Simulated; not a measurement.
Reactions of `C[N](C)[Y]([OH])[O][SiH3]`.

Isolated molecules relaxed with PBE0-D4/def2-TZVP; ΔE leaves out vibrations. CBS: MP2 limit from def2 TZ/QZ plus the TZ coupled-cluster correction, frozen cores. This one scheme is used for every species. def2 core potentials past Kr. For In, Y outer-core shells are correlated without core-valence functions, which leaves a few kJ/mol of doubt a bond. Each species was taken in one conformer, which may not be the lowest.

(1) Order these by ΔE at CCSD(T)/CBS, lowest first. (Estimate.)
A. `C[N](C)[Y]([OH])[O][SiH3]` + `[CH3][In]([NH2])[OH]` → `[CH3][In]([NH2])[O][SiH3]` + `C[N](C)[Y]([OH])[OH]`
B. `C[N](C)[Y]([OH])[O][SiH3]` + `N=C=O` → `O=C=N[SiH3]` + `C[N](C)[Y]([OH])[OH]`
C. `C[N](C)[Y]([OH])[O][SiH3]` + `O=[CH][AlH][OH]` → `O=[CH][Al]([OH])[SiH3]` + `C[N](C)[Y]([OH])[OH]`
D. `C[N](C)[Y]([OH])[O][SiH3]` + `O[SiH2][AlH2]` → `[AlH2][SiH2]O[SiH3]` + `C[N](C)[Y]([OH])[OH]`

Largest T1 diagnostic: 0.018, for `N=C=O`.

Results:

(1) A (+0.5 kcal/mol), D (+2.7 kcal/mol), B (+6.8 kcal/mol), C (+25.5 kcal/mol).

Wall times of runs on species here: PBE0-D4/def2-TZVP vibrational analysis (8 runs), 16 s to 2.1 min each. They ran on 2 to 4 threads of various AMD EPYC and Arm Neoverse processors (where recorded), plus one NVIDIA H100 GPU for 2 of the runs. Some shared hosts and GPUs; development build.
